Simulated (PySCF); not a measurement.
Isomers of C7H13PS, mass 160.048 u with the commonest isotopes. Method: PBE0/pcSseg-1 in PySCF (dipole) on a GFN2-xTB geometry, gas phase. One conformer each, none proved a minimum here; rigid rotors.

Question: Order these by rotational constant A, largest first.
A. `[CH3:1][CH2:2][C:3]1=[CH:4][P@:5]([CH3:6])(=[S:7])[CH2:8][CH2:9]1` with C1–C2–C3–C4 98°, C3–C4–P5–C6 -98°, C4–P5–C8–C9 -18°, P5–C8–C9–C3 22°, C2–C3–C9–C8 163°
B. `[CH2:1]=[CH:2][CH2:3][P:4]1[CH2:5][CH2:6][S:7][CH2:8][CH2:9]1` with C1–C2–C3–P4 -112°, C2–C3–P4–C5 73°, C3–P4–C5–C6 163°, P4–C5–C6–S7 -72°, C5–C6–S7–C8 62°, C6–S7–C8–C9 -63°
C. `CC#C[P@@H](=S)C(C)(C)C`

Answer: B (2466 MHz), A (2120 MHz), C (1417 MHz).

Question: Order these by dipole moment, smallest first.
A. `[CH2:1]=[CH:2][CH2:3][P:4]1[CH2:5][CH2:6][S:7][CH2:8][CH2:9]1` with C1–C2–C3–P4 -112°, C2–C3–P4–C5 73°, C3–P4–C5–C6 163°, P4–C5–C6–S7 -72°, C5–C6–S7–C8 62°, C6–S7–C8–C9 -63°
B. `[CH3:1][CH2:2][C:3]1=[CH:4][P@:5]([CH3:6])(=[S:7])[CH2:8][CH2:9]1` with C1–C2–C3–C4 98°, C3–C4–P5–C6 -98°, C4–P5–C8–C9 -18°, P5–C8–C9–C3 22°, C2–C3–C9–C8 163°
C. `C([P@@H](=S)C(C)(C)C)#CC`

Answer: A (1.18 D), C (4.93 D), B (5.67 D).

Question: Order these by rotational constant C, smallest first.
A. `[CH3:1][CH2:2][C:3]1=[CH:4][P@:5]([CH3:6])(=[S:7])[CH2:8][CH2:9]1` with C1–C2–C3–C4 98°, C3–C4–P5–C6 -98°, C4–P5–C8–C9 -18°, P5–C8–C9–C3 22°, C2–C3–C9–C8 163°
B. `[CH2:1]=[CH:2][CH2:3][P:4]1[CH2:5][CH2:6][S:7][CH2:8][CH2:9]1` with C1–C2–C3–P4 -112°, C2–C3–P4–C5 73°, C3–P4–C5–C6 163°, P4–C5–C6–S7 -72°, C5–C6–S7–C8 62°, C6–S7–C8–C9 -63°
C. `CC#C[P@@H](=S)C(C)(C)C`

Answer: B (584.6 MHz), C (616.0 MHz), A (635.6 MHz).

```json
{"SMILES": "CCC1=C[P@](C)(=S)CC1", "point group": "C1", "Ia (u·Å²)": "238.43", "Ib (u·Å²)": "732.81", "Ic (u·Å²)": "795.10", "κ": "-0.93", "μa (D)": "4.41", "μb (D)": "3.54", "μc (D)": "0.31"}
{"SMILES": "CC#C[P@@H](=S)C(C)(C)C", "point group": "C1", "Ia (u·Å²)": "356.56", "Ib (u·Å²)": "602.71", "Ic (u·Å²)": "820.43", "κ": "-0.44", "μa (D)": "2.06", "μb (D)": "4.46", "μc (D)": "0.45"}
{"SMILES": "C=CCP1CCSCC1", "point group": "C1", "Ia (u·Å²)": "204.92", "Ib (u·Å²)": "750.23", "Ic (u·Å²)": "864.52", "κ": "-0.91", "μa (D)": "1.08", "μb (D)": "0.46", "μc (D)": "0.16"}
```

Time and hardware: 3 timed runs behind this (PBE0/pcSseg-1 NMR shielding; inputs of 22 atoms) needed 59 s to 2 min of wall time each, on one thread of Arm Neoverse N1 or Intel Xeon Platinum 8488C (where recorded). Some hosts were shared with other jobs, which can slow a run.
